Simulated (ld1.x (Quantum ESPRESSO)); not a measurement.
**berkelium (Bk) PAW: all-electron and pseudo phase curves**

```
Element                 : berkelium (Bk)
Generator               : ld1.x (Quantum ESPRESSO) 7.5
Type                    : PAW
Functional              : PBE
Relativity              : fully relativistic
Frozen core             : [Xe] 4f14
Valence charge          : 29
Reference configuration : 5d10 5f9 6s2 6p6 6d0 7s2 7p0
Partial waves           : 6s (bound): rcut 2.40, rcutus 2.55 bohr; 7s (bound): rcut 2.40, rcutus 2.55 bohr; 6p (bound): rcut 2.60, rcutus 3.55 bohr; 7p (bound, empty): rcut 2.60, rcutus 3.55 bohr; 5d (bound): rcut 1.10, rcutus 1.35 bohr; 6d (bound, empty): rcut 1.10, rcutus 1.35 bohr; 5f (bound): rcut 1.20, rcutus 1.30 bohr; 5f channel at 3.05 Ry: rcut 1.20, rcutus 1.30 bohr
Local potential         : all-electron potential smoothed inside 2.30 bohr (lloc = -1)
Core correction         : a·sin(br)/r model core inside 1.25 bohr
Augmentation charge     : PSQ, inside the norm-conserving radii
```

Open shells are filled in proportion to 2j + 1 (rel_dist='average').

The phase is arctan(r·u′/u) with u = r·R(r), unwrapped; energies in Ry, scanned from -11 to 5 Ry. A pole is an energy at which the radial function vanishes at the test radius. The pseudo phase is shifted by a multiple of π to meet the all-electron one at the reference energy, and phase errors are pseudo minus all-electron; the curves can meet again beyond the range given. Levels narrower than the energy grid can be missing from the lists of poles.

```json
{"channel": "s", "radius (bohr)": "3.83", "reference energy (Ry)": "-0.29", "poles, all-electron": "0.59, 4.86", "poles, pseudo": "0.59, 4.99", "unbroken range about the reference energy with phases within 0.05 rad": "below 2.2", "phase error 1 Ry above the reference energy (rad)": "+0.000"}
{"channel": "p3/2", "radius (bohr)": "3.83", "reference energy (Ry)": "-0.06", "poles, all-electron": "-1.50, 1.83", "poles, pseudo": "-1.50, -1.04, 1.29", "unbroken range about the reference energy with phases within 0.05 rad": "-0.7 to 0.2", "phase error 1 Ry above the reference energy (rad)": "-0.124"}
{"channel": "d3/2", "radius (bohr)": "3.83", "reference energy (Ry)": "-0.09", "poles, all-electron": "0.27, 3.36", "poles, pseudo": "0.27, 3.45", "unbroken range about the reference energy with phases within 0.05 rad": "below 1.4", "phase error 1 Ry above the reference energy (rad)": "+0.003"}
{"channel": "d5/2", "radius (bohr)": "3.83", "reference energy (Ry)": "-0.06", "poles, all-electron": "0.37, 3.52", "poles, pseudo": "0.37, 3.60", "unbroken range about the reference energy with phases within 0.05 rad": "below 1.6", "phase error 1 Ry above the reference energy (rad)": "+0.002"}
{"channel": "f5/2", "radius (bohr)": "3.83", "reference energy (Ry)": "-0.31", "poles, all-electron": "-0.28, 2.27", "poles, pseudo": "-0.28, 2.27", "unbroken range about the reference energy with phases within 0.05 rad": "the whole range", "phase error 1 Ry above the reference energy (rad)": "+0.000"}
{"channel": "f7/2", "radius (bohr)": "3.83", "reference energy (Ry)": "-0.21", "poles, all-electron": "-0.18, 2.31", "poles, pseudo": "-0.18, 2.31", "unbroken range about the reference energy with phases within 0.05 rad": "the whole range", "phase error 1 Ry above the reference energy (rad)": "+0.000"}
```

The ghost test of this file was not conclusive.

Phases in the d3/2 channel:

| E (Ry) | all-electron | pseudo |
| --- | --- | --- |
| -11.00 | 1.492 | 1.492 |
| -10.76 | 1.491 | 1.491 |
| -10.52 | 1.490 | 1.490 |
| -10.28 | 1.489 | 1.489 |
| -10.04 | 1.488 | 1.488 |
| -9.80 | 1.487 | 1.487 |
| -9.56 | 1.486 | 1.486 |
| -9.32 | 1.485 | 1.485 |
| -9.08 | 1.484 | 1.484 |
| -8.84 | 1.483 | 1.483 |
| -8.60 | 1.482 | 1.482 |
| -8.36 | 1.480 | 1.480 |
| -8.12 | 1.479 | 1.479 |
| -7.88 | 1.478 | 1.478 |
| -7.64 | 1.476 | 1.476 |
| -7.40 | 1.474 | 1.474 |
| -7.16 | 1.473 | 1.473 |
| -6.92 | 1.471 | 1.471 |
| -6.68 | 1.469 | 1.469 |
| -6.44 | 1.468 | 1.468 |
| -6.20 | 1.466 | 1.466 |
| -5.96 | 1.463 | 1.463 |
| -5.72 | 1.461 | 1.461 |
| -5.48 | 1.459 | 1.459 |
| -5.24 | 1.456 | 1.456 |
| -5.00 | 1.453 | 1.453 |
| -4.76 | 1.450 | 1.450 |
| -4.52 | 1.447 | 1.447 |
| -4.28 | 1.444 | 1.444 |
| -4.04 | 1.440 | 1.440 |
| -3.80 | 1.436 | 1.436 |
| -3.56 | 1.431 | 1.431 |
| -3.32 | 1.426 | 1.426 |
| -3.08 | 1.420 | 1.420 |
| -2.84 | 1.414 | 1.414 |
| -2.60 | 1.407 | 1.407 |
| -2.36 | 1.398 | 1.398 |
| -2.12 | 1.388 | 1.388 |
| -1.88 | 1.376 | 1.376 |
| -1.64 | 1.360 | 1.360 |
| -1.40 | 1.341 | 1.341 |
| -1.16 | 1.314 | 1.314 |
| -0.92 | 1.274 | 1.275 |
| -0.68 | 1.206 | 1.206 |
| -0.44 | 1.050 | 1.050 |
| -0.20 | 0.314 | 0.314 |
| 0.04 | -1.270 | -1.270 |
| 0.28 | -1.576 | -1.576 |
| 0.52 | -1.700 | -1.700 |
| 0.76 | -1.800 | -1.798 |
| 1.00 | -1.927 | -1.923 |
| 1.24 | -2.167 | -2.152 |
| 1.48 | -2.822 | -2.763 |
| 1.72 | -3.869 | -3.813 |
| 1.96 | -4.305 | -4.280 |
| 2.20 | -4.475 | -4.460 |
| 2.44 | -4.563 | -4.552 |
| 2.68 | -4.619 | -4.610 |
| 2.92 | -4.659 | -4.650 |
| 3.16 | -4.690 | -4.681 |
| 3.40 | -4.716 | -4.707 |
| 3.64 | -4.741 | -4.731 |
| 3.88 | -4.765 | -4.753 |
| 4.12 | -4.791 | -4.775 |
| 4.36 | -4.820 | -4.800 |
| 4.60 | -4.857 | -4.829 |
| 4.84 | -4.910 | -4.865 |

The calculation behind this took 3.8 s (wall time) on one thread (processor not recorded).
